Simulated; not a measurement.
Geometry optimisation, DFT PBE-D3(BJ), scalar-relativistic, plane waves, PAW.

Input:

```yaml
accuracy: low
crystal:
  lattice:
    - [7.67918, 0.0, 0.0]
    - [3.83959, 6.650365, 0.0]
    - [0.0, 0.0, 19.868765]
  atoms:
    - { symbol: H, position: [0.1666667, 0.1666667, 0.0503303] }
    - { symbol: H, position: [0.6666667, 0.1666667, 0.0503303] }
    - { symbol: H, position: [0.1666667, 0.6666667, 0.0503303] }
    - { symbol: H, position: [0.6666667, 0.6666667, 0.0503303] }
    - { symbol: Si, position: [0.1666667, 0.1666667, 0.1258256] }
    - { symbol: Si, position: [0.6666667, 0.1666667, 0.1258256] }
    - { symbol: Si, position: [0.1666667, 0.6666667, 0.1258256] }
    - { symbol: Si, position: [0.6666667, 0.6666667, 0.1258256] }
    - { symbol: Si, position: [-0.1666667, 0.3333333, 0.1652721] }
    - { symbol: Si, position: [0.3333333, 0.3333333, 0.1652721] }
    - { symbol: Si, position: [-0.1666667, 0.8333333, 0.1652721] }
    - { symbol: Si, position: [0.3333333, 0.8333333, 0.1652721] }
    - { symbol: Si, position: [-0.1666667, 0.3333333, 0.2836116] }
    - { symbol: Si, position: [0.3333333, 0.3333333, 0.2836116] }
    - { symbol: Si, position: [-0.1666667, 0.8333333, 0.2836116] }
    - { symbol: Si, position: [0.3333333, 0.8333333, 0.2836116] }
    - { symbol: Si, position: [0.0, 0.0, 0.3230581] }
    - { symbol: Si, position: [0.5, 0.0, 0.3230581] }
    - { symbol: Si, position: [0.0, 0.5, 0.3230581] }
    - { symbol: Si, position: [0.5, 0.5, 0.3230581] }
    - { symbol: H, position: [0.5, 0.0, 0.3960369] }
    - { symbol: H, position: [0.0, 0.5, 0.3960369] }
    - { symbol: H, position: [0.5, 0.5, 0.3960369] }
    - { symbol: O, position: [0.4792778, 0.5216417, 0.4453606] }
    - { symbol: H, position: [0.5126032, 0.5313091, 0.4921677] }
basis:
  ecutwfc: 420.0
kpoints:
  mp_grid: { grid: [2, 2, 1] }
hamiltonian:
  xc: pbe
  dispersion: d3bj
  pseudopotentials: { kind: paw, paw: { folder: soft_1 } }
scf:
  occupations: { method: fermi_dirac, width: 0.02 }
  lower_state_search: "off"
relax:
  f_tol: 0.08
  max_steps: 25
  adjacent_minimum: "off"
  constraints: [{ sites: [0, 1, 2, 3, 4, 5, 6, 7] }]
```

Command:

```bash
$ dft run input.yaml --threads 1 --pin off --max-ram 3072MiB --backend cpu --events-out ev --progress --plain --runs-dir out
```

**Question.** Where does it end, and by what steps?

**Answer.** It did not converge within its limit. The force dipped under the threshold on the way, but the program's further checks kept it going. Limits of this set-up: thin slab, slab without dipole correction, open-shell adsorbate without spin, low accuracy level. After 24 steps the energy has fallen by 2.996 eV; O24 moved furthest, 1.93 Å. Parted: Si20–H23.

```tsv
step	energy less start (eV)	largest force component (eV/Å)	accepted
0	0.0000	5.979	yes
1	-1.1069	2.433	yes
2	-1.9014	2.384	yes
3	-2.4039	2.356	yes
4	-2.6627	1.440	yes
5	-2.8061	0.426	yes
6	-2.8656	0.269	yes
7	-2.9017	0.333	yes
8	-2.9169	0.108	yes
9	-2.9067	0.656	no
10	-2.9193	0.082	yes
11	-2.9182	0.290	no
12	-2.9214	0.056	yes
13	-2.9226	0.035	yes
14	-2.9243	0.057	yes
15	-2.9264	0.168	yes
16	-2.9299	0.240	yes
17	-2.9344	0.318	yes
18	-2.9377	0.414	yes
19	-2.9392	0.617	yes
20	-2.9505	0.287	yes
21	-2.9586	0.422	yes
22	-2.9658	0.610	yes
23	-2.9775	0.519	yes
24	-2.9958	0.305	yes
```

```xyz
25
Lattice="7.6792 0.0000 0.0000 3.8396 6.6504 0.0000 0.0000 0.0000 19.8688" Properties=species:S:1:pos:R:3
H 1.920 1.108 1.000
H 5.759 1.108 1.000
H 3.840 4.434 1.000
H 7.679 4.434 1.000
Si 1.920 1.108 2.500
Si 5.759 1.108 2.500
Si 3.840 4.434 2.500
Si 7.679 4.434 2.500
Si 0.006 2.217 3.255
Si 3.846 2.213 3.274
Si 1.919 5.535 3.225
Si 5.738 5.554 3.313
Si 0.074 2.213 5.611
Si 4.025 2.211 5.611
Si 2.021 5.455 5.561
Si 5.987 5.296 5.718
Si 0.224 -0.097 5.812
Si 3.986 -0.014 6.352
Si 2.056 3.245 6.355
Si 5.882 3.163 6.726
H 4.022 -0.041 7.853
H 2.005 3.313 7.853
H 4.903 4.160 8.724
O 4.367 4.825 9.223
H 4.919 5.004 10.010
```

Time of the run: 6.2 min on 1 thread of Arm Neoverse V1 (shared host), peak memory 0.98 GiB.
